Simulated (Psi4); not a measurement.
C₂H₄NO, charge -1, singlet, geometry from GFN2-xTB (a state made from the parent by changing its charge) (a gas-phase anion, which may not be bound at this level).

Here is a job for Psi4.
```
memory 2 GB

molecule {
-1 1
C    -1.44487936   -0.18709527   -0.02399125
N    -0.22781840   -0.42226441   -0.76011972
C     0.86541682    0.00123629   -0.19983620
O     1.08476800    0.58714188    0.87877239
H    -2.13293405    0.43677800   -0.61660762
H    -1.95868284   -1.14153000    0.17227513
H    -1.26945368    0.31497233    0.93996707
H     1.75443052   -0.23635047   -0.86201101
}

set {
  basis sto-3g
  freeze_core true
  mp2_type conv
  scf_type pk
  puream true
  d_convergence 1e-8
}

energy('ccsd(t)')
print_variables()
```

What does this run give for the nuclear repulsion energy, number of basis functions, coupled-cluster correlation energy (without the perturbative part), total energy, MP2 correlation energy?


```
Item                                                                       Value
------------------------------------------------------------------  ------------
nuclear repulsion energy                                             113.3614 Eh
number of basis functions                                                     24
coupled-cluster correlation energy (without the perturbative part)    -0.2423 Eh
total energy                                                        -204.7585 Eh
MP2 correlation energy                                                -0.2057 Eh
```

A gas-phase anion may not be bound at this level; its values then depend on the basis.
